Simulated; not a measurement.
`CNC[TeH]` + PH₃ → `P[TeH]` + `CNC`  (ligand exchange at a Te–C bond)

Program: an electronic-structure code. Geometries: PBE0-D4/def2-TZVP. ΔE: electronic, gas phase. CCSD(T)/CBS adds triple-zeta CCSD(T) − MP2 to the extrapolated MP2 energy (def2 sets, frozen cores). This one scheme is used for every species. DFT in def2-TZVPP. Elements past krypton have def2 core potentials. For Te outer-core shells are correlated without core-valence functions, which leaves a few kJ/mol of doubt a bond. One conformer a species, not always the lowest.

```csv
level,ΔE (eV)
PBE0,-0.76
MP2/CBS(def2),-0.68
```

Task: What does CCSD(T)/CBS give? (Best estimate.)

Result: the program gave: -0.67 eV. The listed levels differ from it by -0.09, -0.01 eV.

Largest T1 diagnostic among the species: 0.013.

The D4 term adds +0.03 eV with B3LYP and +0.02 eV with PBE0; it sums over pairs of atoms, weighted by their polarisabilities, and B3LYP, whose exchange is more repulsive, gets the larger term. Leaving LDA and LC-ωPBE aside and taking each functional with its dispersion term where it has one, the values, not all of them listed here, spread over 0.08 eV, from r2SCAN0-D4 to BLYP-D4. LDA lies +0.06 eV from PBE without D4. From BLYP to BHLYP (50 % exact exchange), in def2-TZVPP and without D4, ΔE moves by −0.03 eV.

B3LYP here is the variant with VWN-RPA as its local correlation; programs differ in this.

CCSD(T)/CBS has its own doubt, a few kJ/mol and more with outer-core shells, so smaller differences from it don't rank the levels.

Wall-clock times of runs on species here (4 to 11 atoms): BLYP-D4/def2-TZVPP single point (4 runs), 0.6 to 2.1 s each; LC-wPBE/def2-TZVPP single point (2 runs), 1.6 to 2.6 s each; PBE0-D4/def2-TZVP relaxation (4 runs), 2.5 to 39 s each; PBE0-D4/def2-TZVP vibrational analysis (4 runs), 8.5 s to 2.3 min each. They ran on 2 to 4 threads of Arm Neoverse V1 (where recorded). Some hosts were shared with other jobs. The program was a development build.
